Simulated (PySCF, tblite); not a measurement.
Isomers of C5H13Si2 (doublet state), one GFN2-xTB conformer each. Single-point energies are computed at B3LYP/pcH-1 (PySCF, gas phase, no added dispersion term), electronic only. GFN2-xTB treats the open shell by occupation alone, and not every SCF solution was tested for stability.

```csv
SMILES,GFN2-xTB relative energy (kcal/mol)
C=CC[C@H]([SiH2])C[SiH3],15.5
C=C(C)[C]([SiH3])C[SiH3],0.0
C=CC[C]([SiH3])C[SiH3],13.4
C[CH]CC1[SiH2]C[SiH2]1,25.1
```

Conformers: `[CH2:1]=[CH:2][CH2:3][C@H:4]([SiH2:5])[CH2:6][SiH3:7]` (doublet state) with C1–C2–C3–C4 -117°, C2–C3–C4–Si5 -172°, C3–C4–Si5–H -67° and 59°, C3–C4–C6–Si7 177°; `[CH2:1]=[C:2]([CH3:3])[C:4]([SiH3:5])[CH2:6][SiH3:7]` (doublet state) with C1–C2–C4–Si5 176°, C2–C4–C6–Si7 85°; `[CH2:1]=[CH:2][CH2:3][C:4]([SiH3:5])[CH2:6][SiH3:7]` (doublet state) with C1–C2–C3–C4 120°, C2–C3–C4–Si5 74°, C3–C4–C6–Si7 85°; `[CH3:1][CH:2][CH2:3][CH:4]1[SiH2:5][CH2:6][SiH2:7]1` (doublet state) with C1–C2–C3–C4 95°, C2–C3–C4–Si5 -178°, C3–C4–Si5–C6 132°, C4–Si5–C6–Si7 -9°, Si5–C6–Si7–C4 9°, C3–C4–Si7–C6 -132°.

Problem. What does B3LYP/pcH-1 give for the same structures?

Solution. 
| SMILES | B3LYP/pcH-1 E (Eh) | B3LYP/pcH-1 (kcal/mol) | GFN2-xTB (kcal/mol) | point group |
| --- | --- | --- | --- | --- |
| C=C(C)[C]([SiH3])C[SiH3] | -777.32315 | 0.0 | 0.0 | C1 |
| C[CH]CC1[SiH2]C[SiH2]1 | -777.32299 | 0.1 | 25.1 | C1 |
| C=CC[C@H]([SiH2])C[SiH3] | -777.30319 | 12.5 | 15.5 | C1 |
| C=CC[C]([SiH3])C[SiH3] | -777.30160 | 13.5 | 13.4 | C1 |

Both levels put the same isomer lowest; measured from each level's own lowest isomer, the values differ by up to 25.0 kcal/mol (C[CH]CC1[SiH2]C[SiH2]1: 25.1 against 0.1). Neighbours under 5.0 kcal/mol apart (C=C(C)[C]([SiH3])C[SiH3] and C[CH]CC1[SiH2]C[SiH2]1; C=CC[C@H]([SiH2])C[SiH3] and C=CC[C]([SiH3])C[SiH3]) can change places with a better method, another conformer or zero-point energy.

Problem. What happens when harmonic zero-point energies from GFN2-xTB frequencies are added?

Solution. 
```
                  SMILES  ZPE (kcal/mol)  electronic (kcal/mol)  with ZPE (kcal/mol)
C=C(C)[C]([SiH3])C[SiH3]            93.8                    0.0                  0.0
  C[CH]CC1[SiH2]C[SiH2]1            96.8                    0.1                  3.1
C=CC[C@H]([SiH2])C[SiH3]            96.4                   12.5                 15.1
  C=CC[C]([SiH3])C[SiH3]            93.7                   13.5                 13.4
```

The zero-point energies span 3.1 kcal/mol. The lowest isomer stays, but the order above it changes.

Problem. As an exercise, what shares would exp(−E/RT) give at 2000 K from these electronic energies alone (no entropy, no degeneracies)?

Solution. RT = 3.974 kcal/mol: C=C(C)[C]([SiH3])C[SiH3] 48.7 %, C[CH]CC1[SiH2]C[SiH2]1 47.6 %, C=CC[C@H]([SiH2])C[SiH3] 2.1 %, C=CC[C]([SiH3])C[SiH3] 1.6 %.

Wall-clock times with 20 atoms in the input: PySCF (4 runs), 2.1 to 4.5 min each. They ran on one thread of various Arm Neoverse and Intel Xeon processors. The hosts were shared with other jobs, which can slow a run.
